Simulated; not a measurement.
A nucleus of charge 107.6 with 106 electrons, configuration [Rn] 5f14 6d5 7s1.

All-electron calculation, scalar-relativistic Kohn-Sham, PBE, spin-polarised, spherical densities, finite nucleus; open shells are filled with parallel spins first (spin-orbit coupling, left out, can overturn this in heavy ions); Fermi nuclear charge, rms radius 5.97 fm (estimated from 0.836 A^(1/3) + 0.57 fm). Program: a radial shooting solver on a logarithmic mesh with Libxc functionals.

Energy parts (eV):
| part | energy |
|---|---|
| total | -1145711.45 |
| kinetic | 1467313.65 |
| electron-nucleus | -3008009.76 |
| Hartree | 412172.67 |
| exchange-correlation | -17188.00 |

Orbitals (lengths in bohr, moments of r in powers of bohr):
[
 {"orbital": "1s up", "occ.": "1", "eigenvalue (eV)": "-172423.6", "<1/r>": "169.1"},
 {"orbital": "1s down", "occ.": "1", "eigenvalue (eV)": "-172423.6", "<1/r>": "169.1"},
 {"orbital": "2s up", "occ.": "1", "eigenvalue (eV)": "-34427.83", "<1/r>": "39.95"},
 {"orbital": "2s down", "occ.": "1", "eigenvalue (eV)": "-34427.69", "<1/r>": "39.95"},
 {"orbital": "2p up", "occ.": "3", "eigenvalue (eV)": "-26594.27", "<1/r>": "29.69"},
 {"orbital": "2p down", "occ.": "3", "eigenvalue (eV)": "-26594.14", "<1/r>": "29.69"},
 {"orbital": "3s up", "occ.": "1", "eigenvalue (eV)": "-9127.029", "<1/r>": "14.38"},
 {"orbital": "3s down", "occ.": "1", "eigenvalue (eV)": "-9126.980", "<1/r>": "14.38"},
 {"orbital": "3p up", "occ.": "3", "eigenvalue (eV)": "-7023.253", "<1/r>": "11.59"},
 {"orbital": "3p down", "occ.": "3", "eigenvalue (eV)": "-7023.203", "<1/r>": "11.59"},
 {"orbital": "3d up", "occ.": "5", "eigenvalue (eV)": "-5632.750", "<1/r>": "10.51"},
 {"orbital": "3d down", "occ.": "5", "eigenvalue (eV)": "-5632.655", "<1/r>": "10.51"},
 {"orbital": "4s up", "occ.": "1", "eigenvalue (eV)": "-2551.277", "<1/r>": "6.302"},
 {"orbital": "4s down", "occ.": "1", "eigenvalue (eV)": "-2551.162", "<1/r>": "6.302"},
 {"orbital": "4p up", "occ.": "3", "eigenvalue (eV)": "-1869.190", "<1/r>": "5.237"},
 {"orbital": "4p down", "occ.": "3", "eigenvalue (eV)": "-1869.085", "<1/r>": "5.237"},
 {"orbital": "4d up", "occ.": "5", "eigenvalue (eV)": "-1339.426", "<1/r>": "4.701"},
 {"orbital": "4d down", "occ.": "5", "eigenvalue (eV)": "-1339.300", "<1/r>": "4.701"},
 {"orbital": "4f up", "occ.": "7", "eigenvalue (eV)": "-830.9906", "<1/r>": "4.351"},
 {"orbital": "4f down", "occ.": "7", "eigenvalue (eV)": "-830.8717", "<1/r>": "4.351"},
 {"orbital": "5s up", "occ.": "1", "eigenvalue (eV)": "-640.0485", "<1/r>": "2.964"},
 {"orbital": "5s down", "occ.": "1", "eigenvalue (eV)": "-639.7735", "<1/r>": "2.964"},
 {"orbital": "5p up", "occ.": "3", "eigenvalue (eV)": "-416.1289", "<1/r>": "2.459"},
 {"orbital": "5p down", "occ.": "3", "eigenvalue (eV)": "-415.8914", "<1/r>": "2.459"},
 {"orbital": "5d up", "occ.": "5", "eigenvalue (eV)": "-227.4675", "<1/r>": "2.087"},
 {"orbital": "5d down", "occ.": "5", "eigenvalue (eV)": "-227.2292", "<1/r>": "2.088"},
 {"orbital": "6s up", "occ.": "1", "eigenvalue (eV)": "-116.4927", "<1/r>": "1.300"},
 {"orbital": "6s down", "occ.": "1", "eigenvalue (eV)": "-115.2312", "<1/r>": "1.311"},
 {"orbital": "6p up", "occ.": "3", "eigenvalue (eV)": "-61.0205", "<1/r>": "0.9928"},
 {"orbital": "6p down", "occ.": "3", "eigenvalue (eV)": "-58.5040", "<1/r>": "1.009"},
 {"orbital": "5f up", "occ.": "7", "eigenvalue (eV)": "-54.6947", "<1/r>": "1.603"},
 {"orbital": "5f down", "occ.": "7", "eigenvalue (eV)": "-54.0825", "<1/r>": "1.613"},
 {"orbital": "7s up", "occ.": "1", "eigenvalue (eV)": "-20.9589", "<1/r>": "0.4974"},
 {"orbital": "6d up", "occ.": "5", "eigenvalue (eV)": "-19.6458", "<1/r>": "0.6520"},
 {"orbital": "7s down", "occ.": "0", "eigenvalue (eV)": "-17.3333", "<1/r>": "0.4865"},
 {"orbital": "6d down", "occ.": "0", "eigenvalue (eV)": "-15.9303", "<1/r>": "0.6567"}
]

The highest occupied level is 6d up at -19.646 eV. The electron density at the nucleus is 2.717e+07 e/bohr^3 (large components only).

Timing: the run behind this took 0.29 s of wall time on one thread (processor not recorded).
